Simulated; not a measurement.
A nudged elastic band was laid between two geometries of Cl3GeH + H2S (8 atoms, charge 0, multiplicity 1).

Theory: RKS r2SCAN-D4/def2-SVP.

```yaml
movable_images: 7
climbing_image: yes
spring: 5.0 eV/Å²
optimiser: quadratic models (default)
start_path: through a guess of the saddle point
force_threshold: 0.05 eV/Å
iteration_limit: 60
end_points: relaxed
```

First end point:

```xyz
8
Properties=species:S:1:pos:R:3
Ge 0.380 0.037 -0.120
H 0.442 0.473 1.333
Cl 2.318 0.177 -1.029
Cl -0.948 1.268 -1.277
Cl -0.264 -2.004 -0.321
S -2.748 -0.049 1.867
H -3.088 0.505 0.682
H -2.661 -1.280 1.315
```

Last end point:

```xyz
8
Properties=species:S:1:pos:R:3
Ge -0.650 -0.595 -0.510
H 0.203 1.460 2.402
Cl 1.286 -0.772 0.381
Cl -0.921 1.416 -1.203
Cl -0.745 -1.857 -2.243
S -2.123 -1.182 1.009
H -3.142 -1.125 0.118
H -0.476 1.783 2.496
```

Task: What changes between the two ends?

Result: Bonds broken: Ge1–H2, S6–H8. Bonds formed: Ge1–S6, H2–H8. Cl3GeH + H2S becomes Cl3GeHS + H2.

Task: Give the energies along the band, and the barrier.

Result: The forces met the threshold. The highest image is number 4 of 0 to 8, 48.4 kcal/mol above the first end and 50.5 kcal/mol above the last; the last end lies 2.2 kcal/mol below the first. Neighbouring images differ by up to 2.1 eV, so the band resolves the path poorly. A vibrational analysis at the climbing image gives one clearly imaginary mode, 1230i cm⁻¹: a first-order saddle point. The orbitals stay closed-shell, which can raise the energy where a bond breaks towards radicals; this wasn't checked here.

```tsv
image	path coordinate (Å)	energy (kcal/mol)	Ge1–H2 (Å)	S6–H8 (Å)	Ge1–S6 (Å)
0	0.00	0.0	1.52	1.35	3.71
1	1.41	0.4	1.52	1.35	3.65
2	2.82	1.2	1.52	1.35	3.70
3	4.23	4.7	1.52	1.35	3.43
4	5.64	48.4	1.79	1.71	2.50
5	7.78	-0.2	3.54	2.81	2.20
6	9.92	-1.9	4.83	4.65	2.20
7	12.06	-2.2	4.04	3.90	2.20
8	14.20	-2.2	3.66	3.70	2.20
```

Task: What is the geometry of the highest image?

Result: 
```xyz
8
Properties=species:S:1:pos:R:3
Ge -0.377 -0.056 -0.191
H -0.146 0.376 1.531
Cl 1.767 -0.494 -0.095
Cl -0.567 1.874 -1.100
Cl -0.931 -1.688 -1.520
S -2.632 0.015 0.878
H -2.547 -1.260 1.329
H -1.135 0.360 1.618
```

The run took 9.8 min on 4 threads of Intel(R) Xeon(R) Platinum 8259CL CPU @ 2.50GHz (Skylake/Cascade Lake), with other jobs on the host, peak memory 0.26 GiB.
